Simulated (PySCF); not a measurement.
Isomers of C6H9NO, one GFN2-xTB conformer each. Single-point energies are computed at PBE0/pcSseg-1 (PySCF, gas phase, no added dispersion term), electronic only.

```csv
SMILES,GFN2-xTB relative energy (kJ/mol)
CC(C)C(=O)CC#N,40.7
CC(=O)N[C@H]1C=CC1,31.4
C[C@H]1CC/C1=N\C=O,0.0
C=CC/C=C/C(N)=O,67.3
C=C1CC(NC=O)C1,18.0
CC1=C[C@@H]1N(C)C=O,123.7
```

Conformers: `[CH3:1][CH:2]([CH3:3])[C:4](=[O:5])[CH2:6][C:7]#[N:8]` with C1–C2–C4–O5 -89°, C2–C4–C6–C7 64°; `[CH3:1][C:2](=[O:3])[NH:4][C@H:5]1[CH:6]=[CH:7][CH2:8]1` with C1–C2–N4–C5 180°, C2–N4–C5–C6 135°; `[CH3:1][C@H:2]1[CH2:3][CH2:4]/[C:5]1=[N:6]\[CH:7]=[O:8]` with C5–N6–C7–O8 -84°; `[CH2:1]=[CH:2][CH2:3]/[CH:4]=[CH:5]/[C:6]([NH2:7])=[O:8]` with C1–C2–C3–C4 121°, C2–C3–C4–C5 -120°, C4–C5–C6–N7 -178°, C5–C6–N7–H 1° and 179°; `[CH2:1]=[C:2]1[CH2:3][CH:4]([NH:5][CH:6]=[O:7])[CH2:8]1` with C3–C4–N5–C6 129°, C4–N5–C6–O7 0°; `[CH3:1][C:2]1=[CH:3][C@@H:4]1[N:5]([CH3:6])[CH:7]=[O:8]` with C3–C4–N5–C6 54°, C4–N5–C7–O8 179°.

**Question.** What does PBE0/pcSseg-1 give for the same structures?

**Answer.** 
| SMILES | PBE0/pcSseg-1 E (Eh) | PBE0/pcSseg-1 (kJ/mol) | GFN2-xTB (kJ/mol) | point group |
| --- | --- | --- | --- | --- |
| CC(C)C(=O)CC#N | -363.54563 | 0.0 | 40.7 | C1 |
| C=CC/C=C/C(N)=O | -363.54066 | 13.1 | 67.3 | C1 |
| CC(=O)N[C@H]1C=CC1 | -363.52862 | 44.7 | 31.4 | – |
| C=C1CC(NC=O)C1 | -363.52729 | 48.2 | 18.0 | Cs |
| C[C@H]1CC/C1=N\C=O | -363.52246 | 60.8 | 0.0 | C1 |
| CC1=C[C@@H]1N(C)C=O | -363.48857 | 149.8 | 123.7 | C1 |

GFN2-xTB puts C[C@H]1CC/C1=N\C=O lowest instead; measured from each level's own lowest isomer, the values differ by up to 60.8 kJ/mol (C[C@H]1CC/C1=N\C=O: 0.0 against 60.8). As drawn, the lowest has a C≡N group, which the highest lacks; the highest has a three-membered ring, a C(=O)–N unit and a C=C bond outside aromatic rings, which the lowest lacks. Neighbours about 10 kJ/mol apart or less (CC(=O)N[C@H]1C=CC1 and C=C1CC(NC=O)C1) can change places with a better method, another conformer or zero-point energy.

**Question.** Which frontier levels, dipoles and rotational constants go with these structures?

**Answer.** 
| SMILES | HOMO (eV, PBE0/pcSseg-1) | LUMO (eV) | dipole (D) | A, B, C (MHz) |
| --- | --- | --- | --- | --- |
| CC(C)C(=O)CC#N | -7.86 | -1.18 | 3.48 | 2976, 1365, 1270 |
| C=CC/C=C/C(N)=O | -7.29 | -0.89 | 3.55 | 5558, 805.2, 772.4 |
| CC(=O)N[C@H]1C=CC1 | -7.08 | 0.06 | 3.73 | 5521, 1110, 1072 |
| C=C1CC(NC=O)C1 | -7.34 | -0.04 | 3.62 | 7226, 1002, 973.9 |
| C[C@H]1CC/C1=N\C=O | -7.13 | -0.91 | 4.73 | 4345, 1226, 1025 |
| CC1=C[C@@H]1N(C)C=O | -6.93 | -0.10 | 4.58 | 3476, 1470, 1114 |

Cost: 6 timed runs behind this (PBE0/pcSseg-1 NMR shielding; inputs of 17 atoms) took 18 to 42 s of wall time each (median 26 s), on one thread of various AMD EPYC, Arm Neoverse and Intel Xeon processors. The hosts were shared with other jobs.
